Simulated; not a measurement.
All-electron atom: Fl I in [Rn] 5f14 6d10 7s1 7p3 (a chosen configuration; the ground configuration is not known). All-electron calculation, Dirac Kohn-Sham, PBE, spin-unpolarised, spherical densities, finite nucleus; open shells fill j = l - 1/2 first; Fermi nuclear charge, rms radius 6.1 fm (estimated from 0.836 A^(1/3) + 0.57 fm). Program: a radial shooting solver on a logarithmic mesh with Libxc functionals.

Radial electron density D(r) = 4 pi r^2 rho(r):

| r (bohr) | D(r) (e/bohr) |
|---|---|
| 0.001918 | 143.3 |
| 0.002663 | 175.5 |
| 0.003697 | 201.3 |
| 0.005132 | 212.6 |
| 0.007124 | 204.6 |
| 0.00989 | 184.6 |
| 0.01373 | 175.4 |
| 0.01906 | 196.8 |
| 0.02646 | 228.5 |
| 0.03673 | 220.9 |
| 0.05099 | 193.2 |
| 0.07078 | 220.2 |
| 0.09825 | 228.5 |
| 0.1364 | 170.2 |
| 0.1893 | 183.3 |
| 0.2628 | 148.0 |
| 0.3649 | 79.89 |
| 0.5065 | 78.06 |
| 0.7031 | 50.52 |
| 0.9761 | 27.21 |
| 1.355 | 15.22 |
| 1.881 | 7.086 |
| 2.611 | 2.687 |
| 3.625 | 0.8532 |
| 5.032 | 0.2296 |
| 6.985 | 0.04606 |
| 9.697 | 0.005124 |
| 13.46 | 0.0002139 |

D(r) has 5 maxima, at r = 0.00530, 0.0298, 0.0864, 0.205, 0.471 bohr, and minima at 0.0131, 0.0522, 0.149, 0.398 bohr, inside which lie 2.29, 10.47, 30.23, 63.50 electrons.

Run time: the run behind this took 0.16 s of wall time on one thread (processor not recorded).
